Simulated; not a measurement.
Program: an electronic-structure code. Geometries: PBE0-D4/def2-TZVP. ΔE: electronic, gas phase. CCSD(T)/CBS adds triple-zeta CCSD(T) − MP2 to the extrapolated MP2 energy (def2 sets, frozen cores). This one scheme is used for every species. Functionals use def2-TZVPP. def2 core potentials past Kr. For In outer-core shells are correlated without core-valence functions, which leaves a few kJ/mol of doubt a bond. One conformer a species, not always the lowest.

Consider the formal exchange of groups at the In–N bond: `[NH2][InH][NH2]` + `C#C` → `C#[C][InH][NH2]` + NH₃.

`[NH2][InH][NH2]`:

Z-matrix (Å, degrees):
```
N
In 1 2.018
H 1 1.008 2 119.7
H 1 1.008 2 119.3 3 -139.7
N 2 2.018 1 112.7 3 158.4
H 2 1.703 1 123.6 3 -21.6
H 5 1.008 2 119.7 1 158.4
H 5 1.008 2 119.3 1 18.7
```

`C#C`:

Cartesian coordinates in Å:
```
C -0.324 0.097 0.494
C 0.324 -0.097 -0.494
H -0.899 0.270 1.373
H 0.899 -0.270 -1.373
```

`C#[C][InH][NH2]`:

Cartesian coordinates in Å:
```
C -2.130 1.220 0.940
C -1.013 0.823 0.705
In 0.926 0.150 0.320
N 0.991 -1.215 -1.136
H -3.117 1.568 1.144
H 2.341 0.662 1.110
H 0.173 -1.544 -1.620
H 1.828 -1.665 -1.463
```

NH₃:

Cartesian coordinates in Å:
```
N 0.112 0.162 -0.202
H -0.899 0.132 -0.260
H 0.441 -0.794 -0.261
H 0.346 0.500 0.723
```

(1) Is it downhill or uphill in electronic energy at CCSD(T)/CBS, and by how much? (Best estimate.)

(2) What do these levels give: LDA (SPW92), ωB97M-V, PBE, BHLYP, MP2/def2-SVP, CCSD/CBS(def2)? (Best estimate.)

Largest T1 diagnostic among the species: 0.016.

Results:

(1) The program gave: Downhill: ΔE = -5.4 kcal/mol.

(2) The program gave: LDA (SPW92) -4.7, ωB97M-V -6.2, PBE -5.5, BHLYP -6.1, MP2/def2-SVP -6.6, CCSD/CBS(def2) -5.3 kcal/mol.

At CCSD(T), def2-SVP lies −1.4 kcal/mol from the extrapolated value and def2-TZVPP −1.7 kcal/mol. Leaving LDA and LC-ωPBE aside and taking each functional with its dispersion term where it has one, the values, not all of them listed here, spread over 2.3 kcal/mol, from PBE-QIDH to BLYP-D4. LDA lies +0.8 kcal/mol from PBE without D4.

Wall-clock times of runs on species here (4 to 8 atoms): BLYP-D4/def2-TZVPP single point (4 runs), 0.35 to 2.6 s each; CCSD(T)/def2-SVP single point (4 runs), 0.25 to 5.5 s each; LC-wPBE/def2-TZVPP single point (3 runs), 0.75 to 3 s each; wB97M-V/def2-TZVPP single point (4 runs), 1.1 to 14 s each; PBE0-D4/def2-TZVP relaxation (4 runs), 2.4 to 50 s each; PBE0-D4/def2-TZVP vibrational analysis (4 runs), 6 s to 2.3 min each. They ran on 2 threads of AMD EPYC 7R13 or Arm Neoverse V1 (where recorded). Some hosts were shared, and the program was a development build.
